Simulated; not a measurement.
Question: The mean radii <r> (bohr) of the occupied orbitals of an atom or ion are listed with their occupations. Calculated with a radial shooting solver on a logarithmic mesh with Libxc functionals: scalar-relativistic Kohn-Sham, PBEsol, spin-polarised, spherical densities, finite nucleus; Fermi nuclear charge, rms radius of each element as measured or else 0.836 A^(1/3) + 0.57 fm.

orbital  occ.      <r>
1s up       1  0.01281
1s down     1  0.01281
2s up       1  0.05372
2s down     1  0.05372
2p up       3  0.05065
2p down     3  0.05065
3s up       1   0.1386
3s down     1   0.1386
3p up       3   0.1437
3p down     3   0.1437
3d up       5   0.1310
3d down     5   0.1310
4s up       1   0.2976
4s down     1   0.2976
4p up       3   0.3215
4p down     3   0.3215
4d up       5   0.3313
4d down     5   0.3312
4f up       7   0.3204
4f down     7   0.3203
5s up       1   0.5832
5s down     1   0.5827
5p up       3   0.6384
5p down     3   0.6380
5d up       1   0.6924

Name the element and its charge. Open shells, if any, are filled with parallel spins first.

Answer: Z = 96, curium, charge +27: Cm27+ in [Xe] 4f14 5d1. The 1s radius gives Z: for a bare nucleus <r> = (2 gamma + 1)/(2Z) with gamma = sqrt(1 - (Z/c)^2), 0.01264 bohr for Z = 96, and screening makes it slightly larger (0.01281 here). The occupations add up to 69, and the charge is Z minus that.

Time and hardware: the run behind this took 0.28 s on one thread (processor not recorded).
